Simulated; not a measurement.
Consider the formal exchange of groups at a C–O bond: `OC[SiH](O)F` + BH₃ → `BC[SiH](O)F` + H₂O.

Gas-phase electronic energies from the program, PBE0-D4/def2-TZVP geometries. CBS: MP2 limit from def2 TZ/QZ plus the TZ coupled-cluster correction, frozen cores. This one scheme is used for every species. Functionals use def2-TZVPP. One conformer a species, not always the lowest.

`OC[SiH](O)F`:

```xyz
10

O     1.300    1.084   -0.004
C     0.132    0.713    0.738
Si   -0.636   -0.777   -0.101
O    -0.890   -0.447   -1.676
F     0.455   -1.943    0.050
H     1.968    0.406    0.134
H    -0.546    1.570    0.693
H     0.360    0.550    1.799
H    -1.907   -1.276    0.461
H    -0.236    0.120   -2.094
```

BH₃:

Z-matrix (Å, degrees):
```
B
H 1 1.193
H 1 1.193 2 120.0
H 1 1.193 2 120.0 3 180.0
```

`BC[SiH](O)F`:

Z-matrix (Å, degrees):
```
C
Si 1 1.871
B 1 1.536 2 109.3
H 1 1.096 2 103.1 3 121.8
H 1 1.095 2 104.8 3 -123.3
F 2 1.598 1 106.4 3 168.8
O 2 1.631 1 113.0 3 47.9
H 2 1.474 1 113.6 3 -73.1
H 3 1.198 1 120.6 2 -92.4
H 3 1.197 1 120.9 2 84.4
H 7 0.958 2 119.6 1 43.4
```

H₂O:

Cartesian coordinates in Å:
```
O 0.317 -0.218 -0.061
H 0.278 0.665 0.313
H -0.595 -0.447 -0.253
```

(1) Is it downhill or uphill in electronic energy at CCSD(T)/CBS, and by how much? (Estimate.)

(2) What do these levels give: B97M-V, PBE0-D4, ωB97X-V, ωB97M-V, revPBE, PBE0, r2SCANh, CAM-B3LYP, HF/def2-SVP, CCSD/def2-SVP, SCS-MP2/def2-QZVPP, CCSD/CBS(def2)? (An estimate is asked.)

(3) What do rigid-rotor, harmonic-oscillator terms from PBE0-D4/def2-TZVP frequencies (298.15 K, 1 bar) make of the CCSD(T)/CBS value? (Estimate.)

Largest T1 diagnostic among the species: 0.012.

Results:

(1) The calculation gave: Downhill: ΔE = -1.49 eV.

(2) The calculation gave: B97M-V -1.50, PBE0-D4 -1.49, ωB97X-V -1.37, ωB97M-V -1.44, revPBE -1.42, PBE0 -1.48, r2SCANh -1.49, CAM-B3LYP -1.36, HF/def2-SVP -1.17, CCSD/def2-SVP -1.28, SCS-MP2/def2-QZVPP -1.44, CCSD/CBS(def2) -1.47 eV.

(3) The calculation gave: ΔZPE = +0.02 eV, ΔH = -1.46 eV, ΔS = 10 J/(mol·K), ΔG = -1.49 eV.

Leaving LDA and LC-ωPBE aside and taking each functional with its dispersion term where it has one, the values, not all of them listed here, spread over 0.15 eV, from PBE-QIDH to BLYP-D4. LDA lies −0.09 eV from PBE without D4. In def2-TZVPP, CCSD(T) changes the Hartree–Fock value by −0.19 eV (the triples alone add −0.02 eV) and MP2 changes it by −0.27 eV.

Wall times of runs on species here (3 to 11 atoms): BLYP-D4/def2-TZVPP single point (4 runs), 0.2 to 2.2 s each; CCSD(T)/def2-SVP single point (4 runs), 0.15 to 4.7 s each; B97M-V/def2-TZVPP single point (4 runs), 0.55 to 9.5 s each; wB97M-V/def2-TZVPP single point (4 runs), 0.55 to 11 s each; PBE0-D4/def2-TZVP relaxation (4 runs), 0.8 to 54 s each; CCSD(T)/def2-TZVPP single point (4 runs), 0.3 s to 2.6 min each. They ran on 2 to 4 threads of Arm Neoverse V1 (where recorded). Some hosts were shared, so the times are rough. The program was a development build.
